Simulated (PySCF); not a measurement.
## NMR problem set

In vacuum, one averaged value for each set of equivalent atoms, relativity neglected, one conformer. GFN2-xTB geometry; PBE0/pcSseg-1 with gauge-including orbitals; PySCF.

Shifts are taken against calculated references (same method and geometry level): TMS for 1H and 13C. Splittings of carbon signals by F and P are missing where no couplings were computed. Where no couplings were computed, multiplicities follow the n + 1 count of equivalent neighbours, and m marks all less simple cases (inequivalent or close neighbours, rings, F or P nearby). Shifts are as computed. Against solution values, carbons near 30 ppm lie about +3 ppm off and those near 130 ppm about +5 ppm; carbons on Cl a further +6 ppm. Of 1211 compounds with measured shifts, 218 miss one by over three times the rms of a fit or turn the order of signals round; such compounds aren't used in these exercises. Carbons bonded to Cl come out too deshielded. OH and NH positions are gas-phase values without hydrogen bonding to other molecules.

Question: C₆H₄ClOP. 1H NMR (400 MHz, computed): δ 3.30 (s, 1H), 2.86 (m, 3H). 13C{1H} NMR (computed): δ 205.8 (C), 154.1 (C), 125.7 (C), 97.5 (CH), 79.2 (C), 21.2 (CH3). Give a structure.

Answer: `CC1=PC(C#C)=C(Cl)O1`. 6 carbon signals for 6 carbons: no two carbons are equivalent. Carbon types of the structure: 4 × C, 1 × CH, 1 × CH3, which accounts for all hydrogens. δC 154.1: aromatic carbon bearing chlorine. δC 125.7: substituted aromatic carbon. δC 97.5: terminal alkyne carbon; sp carbons lie upfield of alkene carbons because the cylindrical π system leaves one tensor component strongly shielded. δC 79.2: alkyne carbon; the triple bond shields along its axis, which puts it between sp3 and sp2 carbons.

The data come from this structure; uniqueness wasn't tested.

Question: C₄H₁₀OSi₂. 1H NMR (500 MHz, computed): δ 7.11 (t, 1H), 4.77 (m, 2H), 4.73 (m, 2H), 3.80 (t, 2H), 2.51 (t, 2H), 1.09 (br s, 1H). 13C{1H} NMR (computed): δ 184.9 (C), 160.8 (CH), 61.6 (CH2), 48.3 (CH2). Give a structure.

Answer: `OCCC1=C[SiH2][SiH2]1`. Rings plus π bonds: 2 (1 ring in the answer). 4 carbon signals for 4 carbons: no two carbons are equivalent. Carbon types of the structure: 1 × C, 1 × CH, 2 × CH2, leaving 5 H on heteroatoms. δC 184.9: fully substituted alkene carbon. δC 160.8: alkene CH; as expected for a trigonal carbon in a double bond. δC 61.6: sp3 CH2 bonded to O; deshielded by the electronegative neighbour. δH 2.51: hydrogen on an allylic sp3 CH2; allylic position.

The shifts were computed for this structure.

Run times: of two timed runs behind this (PBE0/pcSseg-1 NMR shielding; inputs of 13 to 17 atoms), the shorter took 52 s of wall time and the longer 72 s, on one thread of Arm Neoverse N1 (where recorded). Some hosts were shared with other jobs, which can slow a run.
